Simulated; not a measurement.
Reactions of `NB(F)Br`.

Isolated molecules relaxed with PBE0-D4/def2-TZVP; ΔE leaves out vibrations. CCSD(T)/CBS is the MP2 limit (def2-TZVPP, def2-QZVPP) plus CCSD(T) − MP2 in def2-TZVPP, frozen cores. This one scheme is used for every species. Double bonds are as drawn, so ΔE can hold a change between cis and trans. For Br outer-core shells are correlated without core-valence functions, which leaves a few kJ/mol of doubt a bond. Scalar relativity is left out up to krypton. Each species was taken in one conformer, which may not be the lowest.

```
                                             reaction  CCSD/CBS(def2) (kJ/mol)
    `NB(F)Br` + `CO/C=C/Cl` → `COB(N)Br` + `F/C=C/Cl`                       36
`NB(F)Br` + `CC(C)OB(O)F` → `CC(C)OB(N)F` + `OB(F)Br`                       12
                     `NB(F)Br` + CH₄ → `CB(N)F` + HBr                       71
                   `NB(F)Br` + HCl → `NB(Cl)Br` + H–F                       50
                    `NB(F)Br` + H–F → `FB(F)Br` + NH₃                      -15
                     `NB(F)Br` + H₂O → `NB(O)F` + HBr                      -37
```

(1) Give the CCSD(T)/CBS values in the same order. (Best estimate.)

Largest T1 diagnostic: 0.012, for `CO/C=C/Cl`.

## Answers

(1) The calculation gave: 36, 12, 72, 46, -14, -34 kJ/mol.

Wall-clock times of runs on species here: PBE0-D4/def2-TZVP vibrational analysis (14 runs), 0.8 s to 1.9 min each. They ran on 2 to 4 threads of AMD EPYC 7R13 or Arm Neoverse N1 (where recorded), plus one NVIDIA H100 GPU for one of the runs. Some shared hosts and GPUs; development build.
